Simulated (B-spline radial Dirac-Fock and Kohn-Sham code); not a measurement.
# X-ray form factors of bohrium in several charge states

Model: Dirac-Fock densities. Program: an atomic code on a B-spline grid.

Configurations: Bh⁶⁶⁺ [Kr] 4d5; Bh⁶⁸⁺ [Kr] 4d3; Bh⁶⁹⁺ [Kr] 4d2; Bh⁷⁰⁺ [Kr] 4d1; Bh⁷¹⁺ [Ar] 3d10 4s2 4p6; Bh⁷²⁺ [Ar] 3d10 4s2 4p5. The first column is f₀ of Bh⁶⁶⁺, the others are differences from it.

```
s (Å⁻¹)   Bh⁶⁶⁺  Δ Bh⁶⁸⁺  Δ Bh⁶⁹⁺  Δ Bh⁷⁰⁺  Δ Bh⁷¹⁺  Δ Bh⁷²⁺
      0  41.000   -2.000   -3.000   -4.000   -5.000   -6.000
   0.05  40.978   -1.997   -2.996   -3.994   -4.993   -5.992
    0.1  40.912   -1.989   -2.983   -3.977   -4.972   -5.967
   0.15  40.802   -1.974   -2.962   -3.949   -4.937   -5.926
    0.2  40.648   -1.955   -2.932   -3.911   -4.889   -5.868
   0.25  40.453   -1.929   -2.895   -3.861   -4.828   -5.795
    0.3  40.216   -1.899   -2.850   -3.801   -4.754   -5.707
   0.35  39.939   -1.864   -2.797   -3.732   -4.667   -5.604
    0.4  39.624   -1.823   -2.737   -3.653   -4.569   -5.488
   0.45  39.271   -1.779   -2.671   -3.565   -4.460   -5.358
    0.5  38.883   -1.730   -2.598   -3.469   -4.341   -5.216
    0.6  38.010   -1.621   -2.437   -3.255   -4.075   -4.900
    0.7  37.021   -1.501   -2.257   -3.016   -3.779   -4.548
    0.8  35.936   -1.371   -2.063   -2.759   -3.460   -4.167
    0.9  34.772   -1.235   -1.860   -2.491   -3.126   -3.769
      1  33.552   -1.096   -1.653   -2.216   -2.785   -3.361
    1.1  32.293   -0.958   -1.447   -1.942   -2.444   -2.953
    1.2  31.016   -0.823   -1.245   -1.674   -2.109   -2.552
    1.4  28.472   -0.573   -0.870   -1.174   -1.485   -1.803
    1.6  26.037   -0.360   -0.551   -0.747   -0.951   -1.159
```

Values without a named source are computed, but for edge energies of neutral atoms, which are taken from tables.
